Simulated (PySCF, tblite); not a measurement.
Calculations on `[GeH2][CH]1CCCC1` [radical], in the order of a workflow; each names the level of the geometry that it ran on. Settings lines and outputs come from a driver script.

C5H11Ge (doublet state).
Bonds: Ge1–C2, C2–C3, C3–C4, C4–C5, C5–C6, C2–C6. Hydrogens: H7, H8 on Ge1; H9 on C2; H10, H11 on C3; H12, H13 on C4; H14, H15 on C5; H16, H17 on C6.

Step 1: GFN2-xTB geometry optimisation, gas phase (tblite 0.8.0) (from a force-field or distance-geometry start)
```json
{"job": {"kind": "relax", "xc": "GFN2-xTB", "basis": "xTB"}, "charge": 0, "multiplicity": 2}
```
```
step      E/eV     max force
  0    -494.50393    2.206
  1    -494.68380    1.266
  2    -494.76473    0.774
...
128    -495.18352    0.013
129    -495.18356    0.013
130    -495.18359    0.011
131    -495.18361    0.010
132    -495.18363    0.008
```

Energy lowered by 15.7 kcal/mol over 132 steps; largest atomic force 0.008 eV/Å at the end. «max force» is the largest atomic force in eV/Å.

Step 2: GFN2-xTB harmonic vibrations, gas phase (tblite 0.8.0) (on the GFN2-xTB geometry)
```json
{"job": {"kind": "ir", "xc": "GFN2-xTB", "basis": "xTB"}, "charge": 0, "multiplicity": 2}
```
```
(table of modes left out)
```

45 modes from 44 to 3009 cm⁻¹ (unscaled, harmonic); zero-point energy 87.7 kcal/mol; all wavenumbers are real at this level.

Step 3: UKS B3LYP, def2-TZVP with a decontracted core on Ge, pcH-1 on C H, non-relativistic, mean-field spin-orbit, GIAO (PySCF 2.14.0) (on the GFN2-xTB geometry)
```json
{"job": {"kind": "epr", "basis": "pcH-1"}, "charge": 0, "multiplicity": 2}
```
```
...
E = -2274.18172701 Eh   <S^2> = 0.7517 (exact 0.7500)
g shifts (ppm)      1          2          3
  rmc          -150       -150       -150
  gc             -5        -18          0
  oz_so        -496       8201      12880
  total        -651       8033      12731
hyperfine (MHz)  atom isotope    a_iso     a_fc   dipolar eigenvalues
    0  73Ge    -198.19    -200.86    -62.82     30.60     32.22
    1   13C      41.19      41.00    -12.71    -12.54     25.25
    2   13C      -4.41      -4.39     -0.72     -0.21      0.92
    3   13C      -0.35      -0.35     -0.57     -0.03      0.61
    4   13C       6.39       6.39     -1.37     -1.16      2.53
    5   13C      26.48      26.58     -4.70     -3.17      7.87
    6    1H      83.72      83.57     -6.39     -0.20      6.59
    7    1H      96.41      96.25     -6.37     -0.16      6.54
    8    1H      -7.73      -7.75     -6.62     -1.21      7.82
    9    1H       1.86       1.85     -2.60     -1.58      4.18
   10    1H       5.55       5.55     -1.51     -0.95      2.47
   11    1H       0.22       0.22     -0.82     -0.61      1.43
   12    1H       0.90       0.90     -1.55     -1.16      2.71
   13    1H       3.75       3.75     -1.19     -0.62      1.81
   14    1H       0.46       0.47     -1.20     -0.64      1.84
...
```

⟨S²⟩ 0.752; g_iso 2.0090. rmc, gc and oz_so are the mass-correction, gauge-correction and orbital-Zeeman/spin–orbit parts of the g shift along its three principal axes; a_iso is the isotropic hyperfine coupling and a_fc its Fermi-contact part. The log counts atoms from 0, this text from 1.

**Question.** CPU time on Arm Neoverse V1, one thread, on a shared host?

**Answer.** Step 3 CPU time: 3.8 min.

Geometry of the electronic-property runs (GFN2-xTB):
```
atom  x, y, z in Å
Ge1    2.347    0.255    0.765
C2     0.803    0.406   -0.592
C3    -0.279    1.383   -0.150
C4    -1.257    0.508    0.624
C5    -1.301   -0.764   -0.216
C6     0.157   -0.977   -0.634
H7     3.092   -1.035    0.253
H8     1.673   -0.436    2.011
H9     1.241    0.695   -1.548
H10    0.113    2.206    0.451
H11   -0.779    1.815   -1.022
H12   -2.237    0.968    0.746
H13   -0.848    0.284    1.612
H14   -1.919   -0.596   -1.100
H15   -1.705   -1.615    0.330
H16    0.246   -1.435   -1.620
H17    0.647   -1.651    0.079
```

 (This holds for the electronic-property runs.)

One conformer stands for the species.
